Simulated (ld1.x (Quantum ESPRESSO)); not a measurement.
Transferability test, TM potential for dysprosium (Dy)

```json
{"Element": "Dy (Z = 66)", "Generator": "ld1.x (Quantum ESPRESSO) 7.5", "Type": "norm-conserving Troullier–Martins (Kleinman–Bylander form)", "Functional": "PBEsol", "Relativity": "scalar-relativistic", "Frozen core": "[Kr] 4d10", "Valence charge": "20", "Reference configuration": "4f10 5s2 5p6 5d0 6s2 6p0", "Partial waves": "5s (bound): rc 1.70 bohr; 5p (bound): rc 1.50 bohr; 4f (bound): rc 1.15 bohr; 5d (bound, empty): rc 2.30 bohr", "Local potential": "the d channel", "Core correction": "Bessel-smoothed model core, default radius (core density twice the valence density)"}
```

Occupied shells without a wave of their own: 6s. They enter only through the test configuration that unscreens the potential, and ld1.x also counts them in the model core charge.

Energies are relative to the spin-unpolarised reference configuration 4f10 5s2 5p6 5d0 6s2 6p0; without spin polarisation the order of configurations can differ from experiment.

ld1.x takes every shell without a wave as core, so the model core holds the 6s electrons as well and exchange and correlation see them twice. This cancels in the reference configuration, but the file is broken for other ones, and its errors say nothing about a proper core correction.

```json
{"valence configuration": "4f10 5s2 5p6 5d0 6s1 6p0", "charge": "+1", "ΔE all-electron (eV)": "6.251", "error AE − PS (meV)": "+239"}
{"valence configuration": "4f10 5s2 5p6 5d0 6s0 6p0", "charge": "+2", "ΔE all-electron (eV)": "17.805", "error AE − PS (meV)": "+276"}
{"valence configuration": "4f9 5s2 5p6 5d0 6s0 6p0", "charge": "+3", "ΔE all-electron (eV)": "43.506", "error AE − PS (meV)": "+816"}
{"valence configuration": "4f8 5s2 5p6 5d0 6s0 6p0", "charge": "+4", "ΔE all-electron (eV)": "88.255", "error AE − PS (meV)": "+1773"}
{"valence configuration": "4f9 5s2 5p6 5d1 6s2 6p0", "charge": "0", "ΔE all-electron (eV)": "4.394", "error AE − PS (meV)": "-112"}
{"valence configuration": "4f10 5s2 5p6 5d0 6s0 6p2", "charge": "0", "ΔE all-electron (eV)": "5.528", "error AE − PS (meV)": "+1004"}
{"valence configuration": "4f9 5s2 5p6 5d0 6s2 6p0", "charge": "+1", "ΔE all-electron (eV)": "10.271", "error AE − PS (meV)": "-109"}
```

Levels in the configuration 4f9 5s2 5p6 5d1 6s2 6p0:

```json
{"level": "4f", "all-electron (eV)": "-9.222", "pseudo (eV)": "-9.492"}
{"level": "5s", "all-electron (eV)": "-52.855", "pseudo (eV)": "-52.932"}
{"level": "5p", "all-electron (eV)": "-28.525", "pseudo (eV)": "-28.499"}
{"level": "5d", "all-electron (eV)": "-2.334", "pseudo (eV)": "-2.307"}
{"level": "6s", "all-electron (eV)": "-4.286", "pseudo (eV)": "-3.878"}
```

These tests converged, but a pseudo level misses the all-electron one widely, so the file describes the atom poorly there or has found another state: 4f9 5s2 5p6 5d0 6s0 6p0: empty 6p by 3.7 eV; 4f8 5s2 5p6 5d0 6s0 6p0: empty 6p by 7.7 eV (a node warning on the way); 4f10 5s2 5p6 5d0 6s0 6p2: 4f by 1.4 eV.

Note: ghost state, extra bound levels that the all-electron valence spectrum of the same l lacks: s at -1797.3 eV. A true bound ghost makes a file unfit for plane-wave use. The potential misses its own reference levels by up to 0.3 eV.

Time and hardware: the calculation behind this took 2.5 s of wall time on one thread (processor not recorded).
